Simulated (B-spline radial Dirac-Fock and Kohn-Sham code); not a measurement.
Magnetic form factor of the 5f shell of Md³⁺

System: Md³⁺, [Rn] 5f11 7p1 (not the ground configuration).

Model: configuration-average Dirac-Fock orbitals. Program: an atomic code on a B-spline grid. ⟨j_K⟩ is the integral of the 5f radial density with the spherical Bessel function j_K(4πsr), s = sin θ/λ.

```csv
s (Å⁻¹),⟨j0⟩,⟨j2⟩,⟨j4⟩,⟨j6⟩
0,1.0000,0.0000,0.0000,0.0000
0.05,0.9787,0.0085,0.0000,0.0000
0.1,0.9178,0.0322,0.0005,0.0000
0.15,0.8254,0.0667,0.0023,0.0001
0.2,0.7125,0.1060,0.0063,0.0003
0.25,0.5908,0.1442,0.0133,0.0009
0.3,0.4704,0.1767,0.0231,0.0022
0.35,0.3591,0.2006,0.0353,0.0044
0.4,0.2614,0.2148,0.0488,0.0077
0.45,0.1797,0.2195,0.0627,0.0120
0.5,0.1143,0.2159,0.0758,0.0173
0.6,0.0278,0.1902,0.0972,0.0297
0.7,-0.0126,0.1511,0.1092,0.0428
0.8,-0.0233,0.1095,0.1115,0.0543
0.9,-0.0180,0.0722,0.1058,0.0630
1,-0.0061,0.0423,0.0946,0.0681
1.1,0.0066,0.0207,0.0803,0.0697
1.2,0.0172,0.0067,0.0650,0.0682
1.4,0.0284,-0.0044,0.0369,0.0585
1.6,0.0283,-0.0026,0.0164,0.0445
```

Radial moments of the shell: ⟨r²⟩ = 1.170, ⟨r⁴⟩ = 2.553, ⟨r⁶⟩ = 9.766 in powers of bohr.

Values without a named source are computed, but for edge energies of neutral atoms, which are taken from tables.
